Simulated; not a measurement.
All-electron atom: Tc14+ in [Ar] 3d(3/2: 3, 5/2: 6) 4s2 (not the ground configuration).

All-electron calculation, Dirac Kohn-Sham, BLYP, spin-unpolarised, spherical densities, finite nucleus; Fermi nuclear charge, rms radius 4.4112 fm. Program: a radial shooting solver on a logarithmic mesh with Libxc functionals.

Energy parts (eV):
total: -114560.679
kinetic: 119084.125
electron-nucleus: -266979.836
Hartree: 36544.708
exchange-correlation: -3209.677

Orbitals (lengths in bohr, moments of r in powers of bohr; <r^-3> diverges for s and p1/2; r(max) is where P^2 peaks):
| orbital | occ. | eigenvalue (eV) | <r> | <r^-3> | <r^4> | r(max) | small-component weight |
|---|---|---|---|---|---|---|---|
| 1s1/2 | 2 | -21208.33 | 0.03428 | - | 6.517e-06 | 0.02228 | 2.46e-02 |
| 2s1/2 | 2 | -3316.813 | 0.1491 | - | 0.001188 | 0.1262 | 5.08e-03 |
| 2p1/2 | 2 | -3086.833 | 0.1269 | - | 0.0007847 | 0.09806 | 5.09e-03 |
| 2p3/2 | 4 | -2968.226 | 0.1316 | 2601 | 0.0008830 | 0.1020 | 4.92e-03 |
| 3s1/2 | 2 | -836.4275 | 0.4084 | - | 0.05559 | 0.3692 | 1.42e-03 |
| 3p1/2 | 2 | -748.1431 | 0.4005 | - | 0.05556 | 0.3554 | 1.37e-03 |
| 3p3/2 | 4 | -727.4000 | 0.4103 | 461.6 | 0.06087 | 0.3645 | 1.33e-03 |
| 3d3/2 | 3 | -572.5604 | 0.3818 | 69.58 | 0.05539 | 0.3034 | 1.22e-03 |
| 3d5/2 | 6 | -568.4531 | 0.3849 | 66.23 | 0.05696 | 0.3060 | 1.21e-03 |
| 4s1/2 | 2 | -335.4266 | 0.9070 | - | 1.197 | 0.8660 | 4.73e-04 |

The highest occupied level is 4s1/2 at -335.43 eV. Summed over all electrons, <r^2> = 5.136 bohr^2, which gives a Langevin (diamagnetic) susceptibility term of -4.07 x 10^-6 cm^3/mol.

Run time: the calculation behind this took 0.06 s of wall time on one thread (processor not recorded).
